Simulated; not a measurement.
Lr, configuration [Rn] 5f14 7s2 7p1. Method: Dirac Kohn-Sham, PBEsol, spin-unpolarised, spherical densities, finite nucleus; open shells fill j = l - 1/2 first; Fermi nuclear charge, rms radius 5.95 fm (estimated from 0.836 A^(1/3) + 0.57 fm); computed with a radial shooting solver on a logarithmic mesh with Libxc functionals.

Normalised radial functions P(r) = r R(r) (large component), r in bohr:

r,5f5/2,7s1/2,7p1/2
0.001814,0.0000,0.0404,0.0088
0.002518,0.0000,0.0451,0.0117
0.003496,0.0000,0.0478,0.0157
0.004853,0.0000,0.0466,0.0211
0.006736,0.0001,0.0389,0.0280
0.009352,0.0003,0.0222,0.0363
0.01298,0.0009,-0.0046,0.0446
0.01788,0.0026,-0.0369,0.0495
0.02482,0.0075,-0.0644,0.0452
0.03445,0.0209,-0.0652,0.0240
0.04782,0.0543,-0.0204,-0.0157
0.06639,0.1278,0.0566,-0.0576
0.09216,0.2630,0.0968,-0.0622
0.1279,0.4494,0.0237,0.0005
0.1776,0.5886,-0.1090,0.0828
0.2465,0.4903,-0.0978,0.0650
0.3422,0.0284,0.1014,-0.0697
0.4751,-0.6285,0.1732,-0.1283
0.6595,-1.0612,-0.0748,0.0251
0.9156,-1.0335,-0.2909,0.2035
1.271,-0.7175,-0.1197,0.1600
1.764,-0.3827,0.2966,-0.0965
2.449,-0.1590,0.5896,-0.3780
3.4,-0.0504,0.5841,-0.5217
4.72,-0.0112,0.3641,-0.4665
6.552,-0.0015,0.1383,-0.2813
9.096,-0.0001,0.0297,-0.1138
12.63,0.0000,0.0031,-0.0281

5f5/2: eigenvalue -14.853 eV, 1 radial node at r = 0.347 bohr, <r> = 0.976 bohr, 90 % of the charge inside 1.55 bohr. 7s1/2: eigenvalue -6.108 eV, 6 radial nodes at r = 0.0124, 0.0525, 0.136, 0.294, 0.611, 1.41 bohr, <r> = 3.36 bohr, 90 % of the charge inside 4.95 bohr. 7p1/2: eigenvalue -2.397 eV, 5 radial nodes at r = 0.0426, 0.128, 0.293, 0.635, 1.59 bohr, <r> = 4.45 bohr, 90 % of the charge inside 6.70 bohr.

Time and hardware: the run behind this needed 0.32 s of wall time on one thread (processor not recorded).
